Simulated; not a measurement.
Program: an electronic-structure code.

The input (input.yaml):

```yaml
crystal:
  periodic: [false, false, false]
  atoms:
    - { symbol: Ga, position_ang: [0.061491, -0.066299, -0.0417] }
    - { symbol: O, position_ang: [-0.049691, -0.094919, 1.729427] }
    - { symbol: H, position_ang: [-0.872307, -0.292126, 2.23063] }
    - { symbol: H, position_ang: [1.432054, 0.14672, -0.741258] }
    - { symbol: O, position_ang: [-1.453346, -0.378682, -1.014695] }
    - { symbol: H, position_ang: [-2.274082, -0.523809, -0.575443] }
basis:
  gaussian: { orbitals: def2-SVP }
hamiltonian:
  xc: pbe
  dispersion: d4
md:
  timestep: 50.0
  n_steps: 25
  ensemble: nve
  temperature: 700.0
  initial_velocities: maxwell_boltzmann
  seed: 587385
  masses: [{ species: H, mass: 10.0 }]
```

Run as:

```bash
$ dft run input.yaml --threads 2 --pin off --max-ram 3072MiB --backend cpu --events-out ev --progress --plain --runs-dir out
```

Problem. Is this a sound run?

Solution. The time step is many times too long. The program accepted the input, but its numbers aren't properties of this system. The calculation hadn't finished when its time ran out.

```
md step     0: t =     0.00 fs  T =   700.0 K  F+E_penalty+E_count = -56499.91933286 eV  E_kin = 0.361928 eV  conserved = -56499.55740486 eV  (25 SCF iters)
md step     2: t =   100.00 fs  T = 140772766.1 K  F+E_penalty+E_count = -56474.51204432 eV  E_kin = 72785.150396 eV  conserved = 16310.63835128 eV  (2593 SCF iters)
md step     3: t =   150.00 fs  T = 140772911.8 K  F+E_penalty+E_count = -56474.76174033 eV  E_kin = 72785.225726 eV  conserved = 16310.46398616 eV  (901 SCF iters)
md step     4: t =   200.00 fs  T = 140981939.4 K  F+E_penalty+E_count = -56473.65148756 eV  E_kin = 72893.301364 eV  conserved = 16419.64987618 eV  (500 SCF iters)
md step     5: t =   250.00 fs  T = 141625386.9 K  F+E_penalty+E_count = -56473.73902482 eV  E_kin = 73225.989413 eV  conserved = 16752.25038826 eV  (693 SCF iters)
md step     6: t =   300.00 fs  T = 141625350.8 K  F+E_penalty+E_count = -56473.72123510 eV  E_kin = 73225.970788 eV  conserved = 16752.24955271 eV  (285 SCF iters)
md step     7: t =   350.00 fs  T = 141625327.6 K  F+E_penalty+E_count = -56473.70940182 eV  E_kin = 73225.958780 eV  conserved = 16752.24937799 eV  (290 SCF iters)
md step     8: t =   400.00 fs  T = 141625311.2 K  F+E_penalty+E_count = -56473.70099624 eV  E_kin = 73225.950277 eV  conserved = 16752.24928056 eV  (377 SCF iters)
[... lines left out ...]
md step    11: t =   550.00 fs  T = 141625282.7 K  F+E_penalty+E_count = -56473.68642297 eV  E_kin = 73225.935583 eV  conserved = 16752.24916014 eV  (471 SCF iters)
md step    12: t =   600.00 fs  T = 141625277.0 K  F+E_penalty+E_count = -56473.68347903 eV  E_kin = 73225.932623 eV  conserved = 16752.24914423 eV  (393 SCF iters)
md step    13: t =   650.00 fs  T = 141625272.3 K  F+E_penalty+E_count = -56473.68107460 eV  E_kin = 73225.930208 eV  conserved = 16752.24913334 eV  (412 SCF iters)
md step    14: t =   700.00 fs  T = 141625268.5 K  F+E_penalty+E_count = -56473.67907676 eV  E_kin = 73225.928202 eV  conserved = 16752.24912567 eV  (445 SCF iters)
Error: SIGTERM received: run cancelled behind 919 evaluations of the mean field
```

The PBE-D4/def2-SVP dynamics run behind this (6 atoms in its input) was stopped at its time limit after 90 s of wall time on 2 threads of AMD EPYC 7R43 (Zen 3), with a peak memory of 0.13 GiB. The host was shared, so the time is rough. The program was a development build.
